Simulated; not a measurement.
Values are calculated unless marked as measured or tabulated.
The thulium ion Tm+, 68 electrons, occupied as [Xe] 4f13 6s0.5 7s0.5 (fractional occupations, a model configuration). Code: a radial shooting solver on a logarithmic mesh with Libxc functionals. Model: Dirac Kohn-Sham, BLYP, spin-unpolarised, spherical densities, finite nucleus; open shells fill j = l - 1/2 first; Fermi nuclear charge, rms radius 5.2256 fm.

Spin-orbit splittings of the eigenvalues, e(l+1/2) - e(l-1/2), with zeta = 2 splitting/(2l+1) and mean radii in bohr:

| shell | occ. | splitting (eV) | zeta (eV) | <r> j=l-1/2 | <r> j=l+1/2 |
|---|---|---|---|---|---|
| 2p | 6 | 980.5 | 653.7 | 0.07007 | 0.07746 |
| 3p | 6 | 207.0 | 138.0 | 0.2103 | 0.2241 |
| 3d | 10 | 45.25 | 18.10 | 0.1973 | 0.2016 |
| 4p | 6 | 46.76 | 31.17 | 0.5062 | 0.5382 |
| 4d | 10 | 8.504 | 3.402 | 0.5652 | 0.5766 |
| 4f | 13 | 1.197 | 0.3420 | 0.7939 | 0.8157 |
| 5p | 6 | 5.736 | 3.824 | 1.391 | 1.506 |
| 6p | 0 | 0.5073 | 0.3382 | 4.367 | 4.679 |

The run behind this took 0.32 s of wall time on one thread (processor not recorded).
